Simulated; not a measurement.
Results of a calculation; reference values are marked as such.
Pd3+, configuration [Kr] 4d7.

Code: a radial shooting solver on a logarithmic mesh with Libxc functionals. Model: Dirac Kohn-Sham, revPBE, spin-unpolarised, spherical densities, finite nucleus; open shells fill j = l - 1/2 first; Fermi nuclear charge, rms radius 4.5318 fm.

Energy parts (eV):
| part | energy |
|---|---|
| total | -137274.271 |
| kinetic | 143385.612 |
| electron-nucleus | -331004.001 |
| Hartree | 54238.788 |
| exchange-correlation | -3894.670 |

Orbitals (lengths in bohr, moments of r in powers of bohr; r(90%) holds 90 % of the orbital's charge):
orbital,occ.,eigenvalue (eV),<1/r>,r(90%)
1s1/2,2,-24194.01,48.24,0.0571
2s1/2,2,-3567.157,11.09,0.214
2p1/2,2,-3311.443,11.07,0.192
2p3/2,4,-3152.065,10.43,0.199
3s1/2,2,-677.1746,3.864,0.559
3p1/2,2,-576.2948,3.768,0.560
3p3/2,4,-548.5040,3.613,0.575
3d3/2,4,-370.0695,3.445,0.564
3d5/2,6,-364.5272,3.404,0.569
4s1/2,2,-125.8582,1.473,1.36
4p1/2,2,-94.4103,1.356,1.48
4p3/2,4,-89.8366,1.309,1.52
4d3/2,4,-41.8416,1.023,2.01
4d5/2,3,-41.2670,1.011,2.03
5s1/2,0,-30.3930,0.5385,3.46
5p1/2,0,-23.4898,0.4631,3.99
5p3/2,0,-22.9215,0.4515,4.08

The highest occupied level is 4d5/2 at -41.267 eV. For comparison, the ionisation energy in NIST's Atomic Spectra Database is 46 eV (theoretical). In exact Kohn-Sham theory the highest level is minus the ionisation energy, but local and semilocal functionals leave it too shallow, through self-interaction and a potential that decays too fast; potentials with the right tail come closer.

Beside tabulated values, note that spin-unpolarised runs miss the spin-polarisation part of the exchange energy of open shells.

Timing: the run behind this took 0.13 s of wall time on one thread (processor not recorded).
